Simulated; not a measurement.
A CCSD(T) single point on C2H4AlNO.

```yaml
crystal:
  periodic: [false, false, false]
  atoms:
    - {symbol: N, position_ang: [0.821381, 0.470685, -1.369378]}
    - {symbol: C, position_ang: [0.203606, 0.092423, -0.231079]}
    - {symbol: C, position_ang: [-0.923199, -0.674361, -0.027146]}
    - {symbol: Al, position_ang: [-0.486812, -0.377642, 1.754004]}
    - {symbol: O, position_ang: [0.820179, 0.518194, 0.907450]}
    - {symbol: H, position_ang: [0.349497, 0.351670, -2.246224]}
    - {symbol: H, position_ang: [1.528410, 1.180944, -1.300204]}
    - {symbol: H, position_ang: [-1.527967, -1.094024, -0.814200]}
    - {symbol: H, position_ang: [-0.696593, -0.514191, 3.309677]}
basis:
  gaussian: {orbitals: def2-TZVPP}
correlation: {method: ccsd_t}
output: {orbitals: {seedname: orbitals}}
```

```sh
$ dft run in.yaml --threads 2 --pin off --events-out ev --progress --plain --max-ram 4352MiB
```

Output of the program, abridged:

```
Functional definition: HF
1349 factors; integrals over basis functions are off by at most 1.6e-3 eV
mean field evaluation 1: about -12223.3122 eV, gradient 4.7e1 eV
mean field evaluation 2: about -12223.5886 eV, gradient 4.7e1 eV
mean field evaluation 4: about -12228.5648 eV, gradient 4.4e0 eV
mean field evaluation 8: about -12228.6385 eV, gradient 3.4e-1 eV
mean field evaluation 16: about -12228.6389 eV, gradient 1.4e-6 eV
mean field -12228.63891173 eV, -449.3941911369 hartree, gradient 1.4e-6 eV, S^2 0.000000; 0 other end points of the search recorded, 0 dependent functions left out
9 core orbitals not correlated: weight in the atoms' cores, before any rotation towards them, 1.000 or more for the frozen orbitals, at most 0.000 for the correlated occupied ones
reference -12228.63891173 eV, -449.3941911369 hartree; 13, 13 occupied and 200, 200 virtual orbitals, 1349 factors
second order -22.49395083 eV of doubles, -0.00000000 eV of singles
cycle   1  -22.35063289 eV  change    1.4e-1 eV  update   1.1e-1
cycle   2  -22.91763958 eV  change   -5.7e-1 eV  update   3.4e-2
cycle   3  -23.05363633 eV  change   -1.4e-1 eV  update   1.7e-2
cycle   4  -23.04013864 eV  change    1.3e-2 eV  update   4.8e-3
cycle   5  -23.03684370 eV  change    3.3e-3 eV  update   2.1e-3
cycle   6  -23.03787030 eV  change   -1.0e-3 eV  update   8.3e-4
cycle   7  -23.03734783 eV  change    5.2e-4 eV  update   3.8e-4
cycle   8  -23.03724526 eV  change    1.0e-4 eV  update   1.9e-4
cycle   9  -23.03737473 eV  change   -1.3e-4 eV  update   9.1e-5
cycle  10  -23.03737792 eV  change   -3.2e-6 eV  update   3.3e-5
cycle  11  -23.03738160 eV  change   -3.7e-6 eV  update   1.2e-5
perturbative correction -1.03600270 eV, -0.0380723968 hartree
Total energy: -12252.71229602 eV, -450.2788716922 hartree
```

Hardware: 2 threads of an Arm Neoverse V1 on a shared host. Wall time 2 min, peak host memory 3.5 GiB.

MP2 recovers 93.4 % of the CCSD(T) correlation energy and the triples give 4.3 %; T1 = 0.0141.
